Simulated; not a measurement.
Molecule: TaF$_{3}$, charge 0, multiplicity 3. SMILES: [F][Ta]([F])[F]
Geometry: optimised at B3LYP-D3(BJ)/def2-TZVP.

Quantity: vertical electron affinity (to the doublet state of charge -1; a negative value means that the extra electron is unbound and the number depends on the basis; each state is the SCF solution reached for its spin; for the doublet the Hartree-Fock reference is unstable and T1 is 0.025), in eV. Conventions: valence correlation only, UHF/UKS for unpaired electrons, spin-orbit terms neglected. The frozen core is the preceding noble-gas configuration, with the filled d and f shells of earlier blocks. Past Kr the def2 sets carry scalar-relativistic core potentials. Rows without aug- sets lack part of the diffuse shells that anions need, so they hang on the basis. Basis-set limits of correlation are two-point, X^-3; Hartree-Fock from the larger set.

```csv
level,program,vertical electron affinity (eV)
HF/def2-TZVPPD,unnamed code,-0.08
HF/def2-QZVPPD,unnamed code,-0.06
SVWN5/def2-TZVPD,unnamed code,1.48
PBE/def2-TZVPD,unnamed code,1.16
r2SCAN/def2-TZVPD,unnamed code,0.98
B3LYP/def2-TZVPD,unnamed code,1.30
PBE0/def2-TZVPD,unnamed code,1.06
BHLYP/def2-TZVPD,unnamed code,1.06
CAM-B3LYP/def2-TZVPD,unnamed code,1.23
wB97M-V/def2-TZVPD,unnamed code,1.16
wB97X-V/def2-TZVPD,unnamed code,1.11
wB97X/def2-TZVPD,unnamed code,1.36
B2PLYP/def2-TZVPD,unnamed code,1.13
"RI-MP2/CBS(def2-TZVPPD,def2-QZVPPD)",unnamed code,0.79
CCSD/def2-SVPD,unnamed code,1.01
CCSD(T)/def2-SVPD,unnamed code,1.08
```
